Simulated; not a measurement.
`CN(C)[SiH](C)C` + `BN(C)[SiH2]C` → `BN([SiH2]C)[SiH](C)C` + `CN(C)C`  (formal exchange of groups at the Si–N bond)

Isolated molecules relaxed with PBE0-D4/def2-TZVP; ΔE leaves out vibrations. CBS: MP2 limit from def2 TZ/QZ plus the TZ coupled-cluster correction, frozen cores. Functionals use def2-TZVPP. B3LYP here is the variant with VWN-RPA as its local correlation; programs differ in this. Each species was taken in one conformer, which may not be the lowest.

Problem. Is it downhill or uphill in electronic energy at CCSD(T)/CBS, and by how much? (Estimate.)

Solution. The program gave: Downhill: ΔE = -5.5 kcal/mol.

Problem. What do these levels give: r2SCAN0-D4, CAM-B3LYP-D4, ωB97X-V, ωB97M-V, PBE-QIDH, revPBE, B3LYP, r2SCANh, MP2/def2-SVP, SCS-MP2/def2-TZVPP, CCSD(T)/def2-TZVPP, MP2/def2-QZVPP? (Best estimate.)

Solution. Computed: r2SCAN0-D4 -5.4, CAM-B3LYP-D4 -4.4, ωB97X-V -4.9, ωB97M-V -5.1, PBE-QIDH -5.1, revPBE -3.2, B3LYP -3.4, r2SCANh -5.0, MP2/def2-SVP -5.1, SCS-MP2/def2-TZVPP -5.2, CCSD(T)/def2-TZVPP -5.3, MP2/def2-QZVPP -5.7 kcal/mol.

Largest T1 diagnostic among the species: 0.012.

Leaving LDA and LC-ωPBE aside and taking each functional with its dispersion term where it has one, the values, not all of them listed here, spread over 1.8 kcal/mol, from B97M-V to BLYP-D4. From BLYP to BHLYP (50 % exact exchange), in def2-TZVPP and without D4, ΔE moves by −1.4 kcal/mol.

Wall-clock times of runs on species here (13 to 21 atoms): BLYP-D4/def2-TZVPP single point (4 runs), 2.2 to 11 s each on 2 to 4 threads, plus one NVIDIA H100 GPU for 2 of the runs; PBE0-D4/def2-TZVP vibrational analysis (2 runs), 2.4 to 3.4 min each on 4 threads. They ran on various AMD EPYC, Arm Neoverse and Intel Xeon processors. The hosts and some GPUs were shared, so the times are rough. The program was a development build.
